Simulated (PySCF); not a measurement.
**Th(IV) with different ligands**

Computed with PySCF 2.14.0, PBE0, def2-SVP on the ligands, density fitting, scalar-relativistic core potentials, no spin-orbit coupling, vacuum. The metal has Stuttgart RSC 1997 with ECP60. Each complex is relaxed within the symmetry of a template of the same shape. Distances are means of the shortest metal–ligand contacts, charges and spins Mulliken's; removal energies are rigid, with the ligand's formal charge and no counterpoise, so too large; for an anion taken off a cation in vacuum most of it is the attraction of opposite charges, and multiply charged cations can part far more cheaply with an electron moved from ligand to metal.

| complex | point group | M–first ligand (Å) | charge on M (e) | HOMO–LUMO gap (eV) | removal of one first-named ligand (eV) | strongest infrared band, degenerate modes summed (cm⁻¹) | unstable modes (below −25 cm⁻¹) |
| --- | --- | --- | --- | --- | --- | --- | --- |
| [ThF2]2+ | C2v | 1.955 | 2.46 | 9.31 | 25.13 | 715 | 0 |
| [Th(OH)2]2+ | C2v | 1.972 | 2.21 | 8.00 | 25.47 | – | 0 |
| [ThH2]2+ | C2v | 1.930 | 1.91 | 5.20 | 22.82 | 1787 | 0 |

(1) A further member has point group C2v, M–first ligand (Å) 2.404, charge on M (e) 1.75, HOMO–LUMO gap (eV) 6.12, removal of one first-named ligand (eV) 21.66, strongest infrared band, degenerate modes summed (cm⁻¹) 426, unstable modes (below −25 cm⁻¹) 0. Which complex is it?

One start shape was tried for each, so a minimum needn't be the lowest isomer.

Answers

(1) [ThCl2]2+. The answer isn't unique; the calculation gave this one.

Time and hardware: 16 timed runs behind this (inputs of 3 to 5 atoms) took 0.7 to 98 s of wall time each (median 17 s), on 2 threads of Arm Neoverse V1 or Arm Neoverse V2. The hosts were shared with other jobs.
